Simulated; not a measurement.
Born–Oppenheimer molecular dynamics of C2H9AlClN (14 atoms, charge 0, multiplicity 1). It starts from a rough guess of a transition structure, not a stationary point.

All numbers below come from an electronic-structure code, UKS B3LYP/STO-3G.

| Property | Result |
| --- | --- |
| ensemble | NVE (velocity Verlet) |
| time step | 0.5 fs |
| steps asked | 150 |
| starting velocities drawn for | 300 K |
| seed | 823442 |

Frames 0.5 fs apart, positions in Å, forces in eV/Å.

Velocities at 60.0 fs (Å/ps):

```
Al -3.16 9.11 5.08
C -2.77 -16.10 5.65
C 0.54 10.65 -9.21
Cl 3.05 2.21 -3.51
H 30.59 -34.76 -49.27
N -0.06 -11.43 4.35
H 5.87 -57.72 2.89
H 8.10 -24.97 -55.44
H -24.59 38.71 9.20
H 2.08 10.63 14.90
H 25.20 11.10 -0.69
H 1.09 -18.16 -10.53
H -4.00 -0.07 39.07
H -39.64 -22.45 19.14
```

```xyz
14
Properties=species:S:1:pos:R:3:forces:R:3 time_fs=60.0 energy_less_start_eV=-1.180 T=1062
Al 0.209 -0.231 0.466 -2.01 -1.89 -0.78
C -0.262 1.458 1.521 2.78 -1.08 -1.96
C -1.154 -1.648 -0.258 0.21 2.24 1.29
Cl 1.591 -1.641 1.160 1.23 -0.33 1.26
H 1.576 0.492 -1.929 -0.25 1.68 -1.09
N 1.394 -0.345 -1.356 2.39 -3.46 -1.58
H -0.814 2.041 0.817 -1.96 0.46 -0.43
H 0.606 2.177 1.622 -0.51 -1.34 1.04
H -0.807 1.213 2.451 0.31 0.51 -0.38
H -0.615 -2.396 -0.828 0.44 -0.43 -0.20
H -1.726 -2.204 0.539 0.57 0.75 -0.67
H -1.879 -1.204 -0.956 -0.26 -0.10 0.11
H 2.488 -0.657 -1.230 -2.91 0.63 0.65
H 1.153 -1.126 -2.181 -0.04 2.35 2.74
14
Properties=species:S:1:pos:R:3:forces:R:3 time_fs=60.5 energy_less_start_eV=-1.215 T=1084
Al 0.207 -0.226 0.469 -2.00 -2.07 -0.82
C -0.263 1.450 1.523 2.87 -1.26 -1.73
C -1.153 -1.643 -0.262 0.36 2.29 1.47
Cl 1.593 -1.640 1.159 1.19 -0.30 1.24
H 1.591 0.477 -1.955 -0.37 1.27 -0.74
N 1.395 -0.351 -1.354 2.24 -2.79 -1.81
H -0.813 2.013 0.818 -2.20 0.77 -0.78
H 0.610 2.163 1.595 -0.48 -1.22 1.18
H -0.819 1.233 2.455 0.45 0.44 -0.39
H -0.613 -2.391 -0.821 0.57 -0.55 -0.33
H -1.713 -2.198 0.538 0.43 0.70 -0.57
H -1.879 -1.213 -0.961 -0.39 0.01 0.01
H 2.482 -0.656 -1.210 -2.81 0.45 0.53
H 1.133 -1.135 -2.168 0.15 2.26 2.75
14
Properties=species:S:1:pos:R:3:forces:R:3 time_fs=61.0 energy_less_start_eV=-1.301 T=1139
Al 0.205 -0.222 0.471 -1.98 -2.25 -0.87
C -0.264 1.441 1.526 2.75 -1.34 -1.62
C -1.153 -1.637 -0.266 0.58 2.30 1.52
Cl 1.594 -1.639 1.157 1.14 -0.27 1.21
H 1.605 0.464 -1.983 -0.53 0.73 -0.26
N 1.395 -0.357 -1.352 1.98 -1.79 -2.03
H -0.818 1.986 0.817 -2.29 0.95 -0.98
H 0.612 2.146 1.572 -0.42 -1.04 1.28
H -0.830 1.254 2.459 0.58 0.35 -0.39
H -0.610 -2.387 -0.815 0.64 -0.59 -0.41
H -1.698 -2.189 0.536 0.26 0.61 -0.41
H -1.880 -1.222 -0.966 -0.50 0.10 -0.08
H 2.470 -0.654 -1.188 -2.53 0.23 0.43
H 1.113 -1.138 -2.149 0.29 2.02 2.60
14
Properties=species:S:1:pos:R:3:forces:R:3 time_fs=61.5 energy_less_start_eV=-1.417 T=1212
Al 0.203 -0.218 0.474 -1.94 -2.42 -0.93
C -0.264 1.433 1.528 2.42 -1.31 -1.68
C -1.153 -1.630 -0.270 0.86 2.29 1.43
Cl 1.596 -1.638 1.156 1.10 -0.23 1.18
H 1.618 0.454 -2.011 -0.68 0.17 0.28
N 1.396 -0.364 -1.351 1.58 -0.58 -2.17
H -0.828 1.962 0.814 -2.18 0.98 -0.98
H 0.613 2.126 1.551 -0.31 -0.80 1.34
H -0.840 1.276 2.461 0.70 0.24 -0.37
H -0.606 -2.385 -0.809 0.65 -0.56 -0.43
H -1.683 -2.180 0.532 0.05 0.48 -0.20
H -1.882 -1.231 -0.971 -0.57 0.17 -0.14
H 2.452 -0.652 -1.165 -2.04 -0.03 0.37
H 1.095 -1.136 -2.123 0.37 1.62 2.29
14
Properties=species:S:1:pos:R:3:forces:R:3 time_fs=62.0 energy_less_start_eV=-1.530 T=1283
Al 0.201 -0.214 0.476 -1.90 -2.60 -1.00
C -0.263 1.424 1.529 1.87 -1.18 -1.89
C -1.152 -1.623 -0.274 1.16 2.23 1.20
Cl 1.598 -1.637 1.154 1.05 -0.20 1.15
H 1.629 0.444 -2.039 -0.81 -0.35 0.79
N 1.397 -0.371 -1.350 1.05 0.79 -2.17
H -0.843 1.940 0.808 -1.88 0.87 -0.79
H 0.614 2.105 1.534 -0.17 -0.51 1.37
H -0.847 1.299 2.462 0.80 0.12 -0.33
H -0.600 -2.385 -0.805 0.59 -0.44 -0.39
H -1.668 -2.169 0.528 -0.16 0.32 0.05
H -1.885 -1.240 -0.977 -0.59 0.22 -0.17
H 2.429 -0.650 -1.142 -1.36 -0.32 0.36
H 1.077 -1.130 -2.092 0.35 1.04 1.82
14
Properties=species:S:1:pos:R:3:forces:R:3 time_fs=62.5 energy_less_start_eV=-1.604 T=1330
Al 0.199 -0.210 0.478 -1.85 -2.77 -1.08
C -0.262 1.415 1.530 1.16 -0.97 -2.21
C -1.151 -1.616 -0.277 1.44 2.14 0.88
Cl 1.599 -1.636 1.153 1.00 -0.17 1.12
H 1.638 0.433 -2.064 -0.90 -0.77 1.25
N 1.399 -0.378 -1.349 0.43 2.27 -2.00
H -0.863 1.921 0.801 -1.42 0.68 -0.46
H 0.614 2.082 1.520 0.01 -0.19 1.35
H -0.853 1.321 2.463 0.88 -0.01 -0.28
H -0.592 -2.385 -0.801 0.48 -0.25 -0.32
H -1.654 -2.158 0.524 -0.37 0.16 0.31
H -1.890 -1.248 -0.983 -0.56 0.23 -0.16
H 2.402 -0.648 -1.118 -0.51 -0.65 0.41
H 1.060 -1.122 -2.057 0.22 0.29 1.20
14
Properties=species:S:1:pos:R:3:forces:R:3 time_fs=63.0 energy_less_start_eV=-1.612 T=1335
Al 0.196 -0.207 0.480 -1.78 -2.93 -1.17
C -0.261 1.405 1.531 0.36 -0.74 -2.56
C -1.150 -1.608 -0.280 1.69 2.02 0.51
Cl 1.601 -1.635 1.151 0.96 -0.13 1.09
H 1.645 0.420 -2.087 -0.94 -1.07 1.60
N 1.400 -0.384 -1.349 -0.21 3.80 -1.68
H -0.886 1.903 0.792 -0.87 0.45 -0.06
H 0.614 2.059 1.509 0.19 0.15 1.29
H -0.857 1.344 2.463 0.93 -0.14 -0.23
H -0.584 -2.386 -0.799 0.33 -0.02 -0.21
H -1.640 -2.146 0.521 -0.56 0.00 0.56
H -1.896 -1.255 -0.989 -0.48 0.23 -0.10
H 2.375 -0.648 -1.092 0.43 -0.97 0.53
H 1.043 -1.113 -2.018 -0.05 -0.62 0.44
14
Properties=species:S:1:pos:R:3:forces:R:3 time_fs=63.5 energy_less_start_eV=-1.554 T=1299
Al 0.194 -0.204 0.482 -1.71 -3.09 -1.26
C -0.260 1.396 1.532 -0.45 -0.50 -2.88
C -1.148 -1.600 -0.283 1.86 1.86 0.13
Cl 1.603 -1.634 1.150 0.91 -0.10 1.05
H 1.650 0.404 -2.106 -0.94 -1.26 1.85
N 1.401 -0.390 -1.349 -0.73 5.25 -1.26
H -0.912 1.885 0.783 -0.30 0.23 0.35
H 0.615 2.037 1.501 0.37 0.47 1.20
H -0.859 1.366 2.462 0.97 -0.27 -0.16
H -0.574 -2.387 -0.797 0.16 0.22 -0.10
H -1.628 -2.134 0.519 -0.71 -0.13 0.75
H -1.903 -1.262 -0.996 -0.35 0.21 0.00
H 2.348 -0.650 -1.066 1.32 -1.27 0.69
H 1.026 -1.106 -1.979 -0.42 -1.61 -0.35
14
Properties=species:S:1:pos:R:3:forces:R:3 time_fs=64.0 energy_less_start_eV=-1.463 T=1242
Al 0.191 -0.201 0.484 -1.63 -3.23 -1.36
C -0.259 1.386 1.531 -1.17 -0.26 -3.12
C -1.146 -1.591 -0.286 1.93 1.66 -0.18
Cl 1.605 -1.633 1.149 0.87 -0.07 1.02
H 1.653 0.386 -2.121 -0.88 -1.33 1.96
N 1.403 -0.395 -1.349 -1.05 6.42 -0.83
H -0.938 1.869 0.775 0.26 0.06 0.71
H 0.616 2.015 1.496 0.52 0.76 1.08
H -0.858 1.388 2.461 0.98 -0.41 -0.09
H -0.565 -2.387 -0.795 -0.02 0.44 0.01
H -1.617 -2.123 0.519 -0.79 -0.21 0.86
H -1.911 -1.268 -1.003 -0.19 0.18 0.11
H 2.325 -0.656 -1.037 2.00 -1.50 0.84
H 1.009 -1.102 -1.940 -0.83 -2.52 -1.02
14
Properties=species:S:1:pos:R:3:forces:R:3 time_fs=64.5 energy_less_start_eV=-1.391 T=1198
Al 0.188 -0.198 0.486 -1.54 -3.36 -1.45
C -0.258 1.376 1.530 -1.76 -0.01 -3.25
C -1.144 -1.582 -0.289 1.89 1.43 -0.39
Cl 1.608 -1.632 1.148 0.82 -0.04 0.99
H 1.653 0.364 -2.131 -0.77 -1.27 1.93
N 1.404 -0.398 -1.349 -1.13 7.03 -0.45
H -0.963 1.853 0.769 0.75 -0.06 0.98
H 0.619 1.995 1.494 0.60 0.98 0.94
H -0.855 1.409 2.460 0.97 -0.55 -0.02
H -0.555 -2.387 -0.793 -0.18 0.64 0.11
H -1.608 -2.111 0.521 -0.81 -0.23 0.86
H -1.919 -1.274 -1.009 -0.01 0.15 0.24
H 2.306 -0.665 -1.007 2.29 -1.59 0.91
H 0.989 -1.105 -1.904 -1.14 -3.11 -1.42
14
Properties=species:S:1:pos:R:3:forces:R:3 time_fs=65.0 energy_less_start_eV=-1.384 T=1194
Al 0.185 -0.196 0.487 -1.43 -3.48 -1.54
C -0.258 1.367 1.529 -2.15 0.26 -3.27
C -1.141 -1.573 -0.292 1.75 1.16 -0.46
Cl 1.610 -1.631 1.147 0.78 -0.01 0.97
H 1.652 0.340 -2.136 -0.61 -1.08 1.73
N 1.405 -0.401 -1.350 -1.06 6.85 -0.13
H -0.987 1.836 0.765 1.16 -0.12 1.16
H 0.623 1.978 1.493 0.59 1.11 0.79
H -0.849 1.428 2.459 0.94 -0.68 0.05
H -0.546 -2.384 -0.790 -0.31 0.78 0.17
H -1.601 -2.101 0.526 -0.76 -0.19 0.76
H -1.928 -1.280 -1.015 0.17 0.13 0.37
H 2.293 -0.678 -0.975 2.13 -1.53 0.81
H 0.967 -1.115 -1.871 -1.21 -3.21 -1.42
14
Properties=species:S:1:pos:R:3:forces:R:3 time_fs=65.5 energy_less_start_eV=-1.438 T=1227
Al 0.181 -0.194 0.489 -1.32 -3.58 -1.63
C -0.258 1.357 1.526 -2.34 0.56 -3.18
C -1.138 -1.564 -0.296 1.52 0.89 -0.40
Cl 1.612 -1.630 1.146 0.75 0.02 0.94
H 1.649 0.312 -2.137 -0.39 -0.74 1.33
N 1.405 -0.402 -1.350 -0.99 5.80 0.23
H -1.008 1.819 0.764 1.47 -0.12 1.25
H 0.629 1.963 1.495 0.49 1.16 0.63
H -0.842 1.446 2.458 0.89 -0.81 0.13
H -0.537 -2.380 -0.788 -0.41 0.87 0.21
H -1.596 -2.091 0.532 -0.65 -0.10 0.57
H -1.936 -1.285 -1.020 0.34 0.13 0.48
H 2.285 -0.694 -0.940 1.58 -1.32 0.52
H 0.941 -1.133 -1.842 -0.94 -2.74 -1.08
```

Of the whole run (75 fs, mean temperature of the second half 1195 K): The conserved energy stayed within 0.69 meV per atom of its start (net change -0.39 meV per atom), so the integration is sound. The system heated up, since it started high on the potential surface and ran downhill. A run of 0.075 ps of so small a system gives no equilibrium averages. The orbitals stay closed-shell, which can raise the energy where a bond breaks towards radicals; this wasn't checked here. Limits of this set-up: minimal basis.

The run took 9.8 min on 1 CPU thread of a shared host.
